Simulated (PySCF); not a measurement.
# Assigning NMR signals

Molfile (atoms numbered from 1):
```
C3H11F3Si3
     RDKit          3D

 20 19  0  0  0  0  0  0  0  0999 V2000
   -1.3911   -1.2193   -1.3428 C   0  0  0  0  0  0  0  0  0  0  0  0
   -0.4764   -0.1080   -0.0729 Si  0  0  0  0  0  4  0  0  0  0  0  0
   -1.0864    2.1147   -0.4904 Si  0  0  0  0  0  4  0  0  0  0  0  0
   -0.7513   -1.0632    2.0488 Si  0  0  0  0  0  4  0  0  0  0  0  0
    1.3649   -0.3702   -0.6445 C   0  0  0  0  0  0  0  0  0  0  0  0
    2.3132    0.4064    0.2015 C   0  0  0  0  0  0  0  0  0  0  0  0
    2.0806    1.7347    0.1680 F   0  0  0  0  0  0  0  0  0  0  0  0
    3.6047    0.2561   -0.1561 F   0  0  0  0  0  0  0  0  0  0  0  0
    2.2560    0.0627    1.5047 F   0  0  0  0  0  0  0  0  0  0  0  0
   -2.4611   -1.1883   -1.1628 H   0  0  0  0  0  0  0  0  0  0  0  0
   -1.2254   -0.8945   -2.3667 H   0  0  0  0  0  0  0  0  0  0  0  0
   -1.0817   -2.2591   -1.2775 H   0  0  0  0  0  0  0  0  0  0  0  0
   -0.6560    2.6042   -1.8052 H   0  0  0  0  0  0  0  0  0  0  0  0
   -2.5506    2.2103   -0.4647 H   0  0  0  0  0  0  0  0  0  0  0  0
   -0.5719    3.0435    0.5139 H   0  0  0  0  0  0  0  0  0  0  0  0
   -0.1313   -2.3872    2.1792 H   0  0  0  0  0  0  0  0  0  0  0  0
   -2.1866   -1.2439    2.2965 H   0  0  0  0  0  0  0  0  0  0  0  0
   -0.2253   -0.2225    3.1227 H   0  0  0  0  0  0  0  0  0  0  0  0
    1.6579   -1.4177   -0.5796 H   0  0  0  0  0  0  0  0  0  0  0  0
    1.5125   -0.0481   -1.6750 H   0  0  0  0  0  0  0  0  0  0  0  0
  1  2  1  0
  2  3  1  0
  2  4  1  0
  2  5  1  0
  5  6  1  0
  6  7  1  0
  6  8  1  0
  6  9  1  0
  1 10  1  0
  1 11  1  0
  1 12  1  0
  3 13  1  0
  3 14  1  0
  3 15  1  0
  4 16  1  0
  4 17  1  0
  4 18  1  0
  5 19  1  0
  5 20  1  0
M  END
```

PySCF 2.14 calculation with GFN2-xTB structure and GIAO PBE0/pcSseg-1 shieldings; in vacuum, non-relativistic, single conformer, averaged over atoms made equivalent by symmetry, fast rotation or ring inversion.

Chemical shifts δ = σref − σ; TMS for $^{13}$C (σref 186.93), $^{1}$H (σref 31.72), all at this level.

Q: Assign these signals to the numbered atoms. $^{13}$C{$^{1}$H} NMR (computed): δ 137.9 (C), 28.8 (CH2), -2.1 (CH3).

A: 
| δ (ppm) | atoms | environment | reason |
| --- | --- | --- | --- |
| 137.9 | C6 | CF3 carbon | 3 electronegative neighbours deshield it |
| 28.8 | C5 | sp3 CH2 bonded to Si | – |
| -2.1 | C1 | methyl carbon bonded to Si | an electropositive neighbour leaves it electron-rich and shielded |

Q: Assign these signals to the numbered atoms. $^{1}$H NMR (500 MHz, computed): δ 3.59 (s, 6H), 1.79 (m, 2H), 0.32 (s, 3H).

A: 
```tsv
δ (ppm)	atoms	environment	reason
3.59	H13/H14/H15/H16/H17/H18	hydrogen on a silicon bonded to Si	–
1.79	H19/H20	hydrogen on an sp3 CH2 bonded to Si	–
0.32	H10/H11/H12	hydrogen on a methyl carbon bonded to Si	an electropositive neighbour shields it, as in TMS itself
```

Splittings by $^{19}$F in the carbon and heteronuclear signals aren't shown, as no couplings were computed. Shifts are as computed. Against solution values, carbons near 30 ppm lie about +3 ppm off and those near 130 ppm about +5 ppm. Of 1309 compounds with measured shifts, 239 miss one by over three times the rms of a fit or turn the order of signals round; such compounds aren't used in these exercises. No couplings were computed; multiplicities are counted from neighbouring protons, with m where these are inequivalent, close in shift, in a saturated or five-membered ring or joined by F or P, and br s for small geminal =CH2 splittings.

Timing: the PBE0/pcSseg-1 NMR shielding run behind this (20 atoms in its input) took 62 s on one thread of Arm Neoverse V1, with a peak memory of 1 GiB. The host was shared with other jobs.
